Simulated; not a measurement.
Question: The mean radii <r> (bohr) of the occupied orbitals of an atom or ion are listed with their occupations. Calculated with a radial shooting solver on a logarithmic mesh with Libxc functionals: Dirac Kohn-Sham, PBE, spin-unpolarised, spherical densities, point nucleus.

| orbital | occ. | <r> |
|---|---|---|
| 1s1/2 | 2 | 0.01299 |
| 2s1/2 | 2 | 0.05371 |
| 2p1/2 | 2 | 0.04332 |
| 2p3/2 | 4 | 0.05398 |
| 3s1/2 | 2 | 0.1401 |
| 3p1/2 | 2 | 0.1314 |
| 3p3/2 | 4 | 0.1505 |
| 3d3/2 | 4 | 0.1295 |
| 3d5/2 | 6 | 0.1351 |
| 4s1/2 | 2 | 0.3036 |
| 4p1/2 | 2 | 0.3015 |
| 4p3/2 | 4 | 0.3388 |
| 4d3/2 | 4 | 0.3342 |
| 4d5/2 | 6 | 0.3451 |
| 4f5/2 | 6 | 0.3314 |
| 4f7/2 | 8 | 0.3367 |
| 5s1/2 | 2 | 0.6266 |
| 5p1/2 | 2 | 0.6496 |
| 5p3/2 | 4 | 0.7295 |
| 5d3/2 | 4 | 0.8098 |
| 5d5/2 | 6 | 0.8379 |
| 6s1/2 | 2 | 1.391 |
| 6p1/2 | 2 | 1.560 |
| 6p3/2 | 4 | 1.821 |
| 7s1/2 | 1 | 3.731 |
| 5f5/2 | 6 | 1.334 |
| 5f7/2 | 1 | 1.390 |

Name the element and its charge. Open shells, if any, fill j = l - 1/2 first.

Answer: Z = 95, americium, charge +1: Am+ in [Rn] 5f7 7s1. The 1s radius gives Z: for a bare nucleus <r> = (2 gamma + 1)/(2Z) with gamma = sqrt(1 - (Z/c)^2), 0.01285 bohr for Z = 95, and screening makes it slightly larger (0.01299 here). The occupations add up to 94, and the charge is Z minus that.

Timing: the calculation behind this needed 0.24 s of wall time on one thread of Intel Xeon Platinum 8488C. The host was shared with other jobs, which can slow a run.
